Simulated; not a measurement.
`[SiH3][SiH2]CS` + `N[SiH](N)Cl` → `N[SiH](Cl)N[SiH3]` + `[SiH3]CS`  (cleavage of the Si–Si bond)

Gas-phase electronic energies from the program, PBE0-D4/def2-TZVP geometries. CCSD(T)/CBS is the MP2 limit (def2-TZVPP, def2-QZVPP) plus CCSD(T) − MP2 in def2-TZVPP, frozen cores. Each species was taken in one conformer, which may not be the lowest.

```csv
level,ΔE (kcal/mol)
MP2/def2-QZVPP,-14.6
MP2/CBS(def2),-14.5
```

Problem. What does CCSD(T)/CBS give? (Best estimate.)

Solution. The calculation gave: -12.7 kcal/mol. The listed levels differ from it by -1.9, -1.8 kcal/mol.

Largest T1 diagnostic among the species: 0.012.

The D4 term adds −1.0 kcal/mol with B3LYP and −0.5 kcal/mol with PBE0; it sums over pairs of atoms, weighted by their polarisabilities, and B3LYP, whose exchange is more repulsive, gets the larger term. In def2-TZVPP, CCSD(T) changes the Hartree–Fock value by +2.9 kcal/mol (the triples alone add +0.3 kcal/mol) and MP2 changes it by +1.1 kcal/mol.

B3LYP here is the variant with VWN-RPA as its local correlation; programs differ in this.

CCSD(T)/CBS has its own doubt, a few kJ/mol and more with outer-core shells, so smaller differences from it don't rank the levels.

Wall times of runs on species here (9 to 12 atoms): PBE0-D4/def2-TZVPP single point (4 runs), 2 to 5.5 s each on 2 to 4 threads; PBE0-D4/def2-TZVP vibrational analysis (2 runs), 99 s to 2.4 min each on 2 threads. They ran on various AMD EPYC, Arm Neoverse and Intel Xeon processors (where recorded). Some hosts were shared, so the times are rough. The program was a development build.
